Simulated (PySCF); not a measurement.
Work out the structure from these simulated measurements.

Elements present: C, H, N and O. Monoisotopic mass: 100.0637 u.

- NMR, other nuclei: isotropic shieldings of nuclei other than C and H, by class: -65 (1 N), 135 (1 N), -78 (1 O) ppm [GIAO PBE0/pcSseg-1]
- Rotational structure: rotational constants A, B, C: 6.081, 1.426, 1.346 GHz [GFN2-xTB]
- Polarisability: 68.0 au [PBE0/def2-SVPD]
- 13C NMR: chemical shifts (computed TMS as zero) by class: 177.2 (1 C), 160.8 (1 C), 44.8 (1 C), 27.1 (1 C) ppm [GIAO PBE0/pcSseg-1]
- Dipole: 3.63 D [PBE0/def2-SVPD]
- Triplet: lowest triplet excitation (Tamm–Dancoff): 4.61 eV [TDA PBE0/def2-SVPD]
- UV, first state: lowest singlet excitation: 5.44 eV (228 nm, f = 0.003) [TDDFT PBE0/def2-SVPD]

The electronic properties come from PySCF, for the isolated species, density fitting. Levels stand in brackets. One conformer (not necessarily the lowest) at the GFN2-xTB geometry, without solvent, vibrations or thermal averaging. NMR values are class means; diastereotopic atoms form classes of their own.

Task: Which formula fits the mass and the elements?

Result: C4H8N2O (calculated 100.0637). No other formula that holds each of these elements comes within 0.0003 u with a fitting electron parity and a possible valence count.

Task: Propose a structure and show how it fits.

Result: Numbering: `[H]/[N:3]=[C:2](/[CH3:1])[CH2:4][NH:5][CH:6]=[O:7]`. Its formula, C4H8N2O, gives 2 degrees of unsaturation: 0 rings and 2 π bonds in the structure found. 4 carbons fall into 4 classes; from least to most shielded: imine carbon [C2] (177.2 ppm), amide carbonyl carbon [C6] (160.8 ppm), sp3 carbon bound to nitrogen [C4] (44.8 ppm), methyl carbon [C1] (27.1 ppm). The other shieldings belong to: -65 ppm, imine nitrogen [N3]; 135 ppm, amide nitrogen [N5]; -78 ppm, amide oxygen [O7]. The optimised geometry has point group C1 and is an asymmetric top. Structure: `[H]/N=C(/C)CNC=O`. Computed isomers that give other values at the same levels: `[H]/N=C\CCC(N)=O` (13C chemical shifts (computed TMS as zero) by class: 174.4 (1 C), 171.2 (1 C), 38.8 (1 C), 33.3 (1 C) ppm). The assignments are read from this structure; whether some other isomer fits the data as well wasn't checked.

Conformer computed: `[H]/[N:3]=[C:2](/[CH3:1])[CH2:4][NH:5][CH:6]=[O:7]`: C1–C2–C4–N5 166°, C2–C4–N5–C6 114°, C4–N5–C6–O7 2°.

Wall times with 15 atoms in the input: PBE0/pcSseg-1 NMR shielding (2 runs), 12 to 18 s each; TDDFT PBE0/def2-SVPD, 17 s. They ran on one thread of AMD EPYC 9R45 or Arm Neoverse V1. The times give a sense of scale, and aren't a controlled comparison. The hosts were shared with other jobs, which can slow a run.
